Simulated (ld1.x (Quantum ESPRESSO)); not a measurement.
## Building the PAW potential for Co (PBE, scalar-relativistic).

- Element: cobalt
- Generator: ld1.x (Quantum ESPRESSO) 7.5
- Type: PAW
- Functional: PBE
- Relativity: scalar-relativistic
- Frozen core: [Ne] 3s2
- Valence charge: 15
- Reference configuration: 3p6 3d7 4s1.75 4p0.25
- Partial waves: 4s (bound): rcut 2.20, rcutus 2.90 bohr; 4s channel at 3.05 Ry: rcut 2.20, rcutus 2.90 bohr; 3p (bound): rcut 1.40, rcutus 1.50 bohr; 4p (bound): rcut 1.40, rcutus 1.50 bohr; 3d (bound): rcut 1.00, rcutus 1.10 bohr; 3d channel at 3.85 Ry: rcut 1.00, rcutus 1.10 bohr
- Local potential: all-electron potential smoothed inside 1.35 bohr (lloc = -1)
- Core correction: Bessel-smoothed model core, default radius (core density twice the valence density)
- Augmentation charge: PSQ, inside the norm-conserving radii

All-electron outer shells of the reference configuration (PBE, scalar-relativistic, ld1.x):

```json
{"shell": "2p", "level (eV)": "-770.42", "outermost node (bohr)": "–", "outermost maximum (bohr)": "0.17"}
{"shell": "3s", "level (eV)": "-102.91", "outermost node (bohr)": "0.31", "outermost maximum (bohr)": "0.66"}
{"shell": "3p", "level (eV)": "-66.14", "outermost node (bohr)": "0.28", "outermost maximum (bohr)": "0.68"}
{"shell": "3d", "level (eV)": "-8.69", "outermost node (bohr)": "–", "outermost maximum (bohr)": "0.66"}
{"shell": "4s", "level (eV)": "-5.79", "outermost node (bohr)": "0.96", "outermost maximum (bohr)": "2.32"}
{"shell": "4p", "level (eV)": "-1.52", "outermost node (bohr)": "1.05", "outermost maximum (bohr)": "3.21"}
```

Task: Does the generator finish with these settings?

Result: Yes, a potential is produced and its reference levels are reproduced.

Task: Estimate the cutoffs (Ry, on a coarse ladder) from which the occupation-weighted sum of valence levels, in a spherical-Bessel basis at the reference potential, stays within 10 and 1 mRy of its value at 400 Ry.

Result: 90 Ry and 160 Ry.

Task: Does the potential have ghost states?

Result: Ghost state, extra bound levels that the all-electron valence spectrum of the same l lacks: s at -2.20 eV. A true bound ghost makes a file unfit for plane-wave use. The logarithmic derivative shows an extra or strongly shifted pseudo pole above the reference energy (s near -0.18 Ry).

Task: Is the overlap operator S = 1 + Σ q|β⟩⟨β| positive definite (Bessel basis up to 400 Ry)?

Result: Yes: its lowest eigenvalue is 0.10 (p channel).

Task: Which valence shell sets the plane-wave cutoff?

Result: 3d: its level needs 110 Ry to come within 1 mRy, against 60 Ry for 4p.

Its largest configuration-test error is -8.6 meV (3p6 3d8 4s1 4p0). 1 of 7 tests not solved or not reliable. Not counted: 3p6 3d7 4s1 4p0 (solver errors, printed error -2.6 eV).

Timing: the run behind this took 4 s of wall time on one thread (processor not recorded).
